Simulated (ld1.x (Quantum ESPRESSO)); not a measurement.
# Configuration tests for Np (TM)

* Element: neptunium
* Generator: ld1.x (Quantum ESPRESSO) 7.5
* Type: norm-conserving Troullier–Martins (Kleinman–Bylander form)
* Functional: PBE
* Relativity: scalar-relativistic
* Frozen core: [Rn]
* Valence charge: 7
* Reference configuration: 5f4 6d1 7s1 7p0 (charge +1)
* Partial waves: 7p (bound, empty): rc 4.20 bohr; 6d (bound): rc 3.60 bohr; 5f (bound): rc 1.70 bohr; 7s (bound): rc 2.60 bohr
* Local potential: the s channel
* Core correction: Bessel-smoothed model core, default radius (core density twice the valence density)

Energies are relative to the spin-unpolarised reference configuration 5f4 6d1 7s1 7p0; without spin polarisation the order of configurations can differ from experiment.

```json
{"valence configuration": "5f4 6d1 7s2 7p0", "charge": "0", "ΔE all-electron (eV)": "-6.817", "error AE − PS (meV)": "+2.0"}
{"valence configuration": "5f4 6d1 7s0 7p0", "charge": "+2", "ΔE all-electron (eV)": "12.254", "error AE − PS (meV)": "-28"}
{"valence configuration": "5f4 6d0 7s0 7p0", "charge": "+3", "ΔE all-electron (eV)": "30.602", "error AE − PS (meV)": "-248"}
{"valence configuration": "5f4 6d1.5 7s1.5 7p0", "charge": "0", "ΔE all-electron (eV)": "-5.779", "error AE − PS (meV)": "-3.4"}
{"valence configuration": "5f3 6d2 7s1 7p0", "charge": "+1", "ΔE all-electron (eV)": "3.715", "error AE − PS (meV)": "-385"}
{"valence configuration": "5f4 6d1 7s1 7p1", "charge": "0", "ΔE all-electron (eV)": "-3.540", "error AE − PS (meV)": "+0.1"}
{"valence configuration": "5f4 6d1 7s1.5 7p0", "charge": "+0.5", "ΔE all-electron (eV)": "-4.051", "error AE − PS (meV)": "+1.2"}
```

Levels in the configuration 5f4 6d1 7s1 7p1:

```json
{"level": "5f", "all-electron (eV)": "-5.698", "pseudo (eV)": "-5.821"}
{"level": "6d", "all-electron (eV)": "-3.368", "pseudo (eV)": "-3.397"}
{"level": "7s", "all-electron (eV)": "-5.183", "pseudo (eV)": "-5.191"}
{"level": "7p", "all-electron (eV)": "-1.796", "pseudo (eV)": "-1.794"}
```

The run behind this needed 1.8 s (wall time) on one thread (processor not recorded).
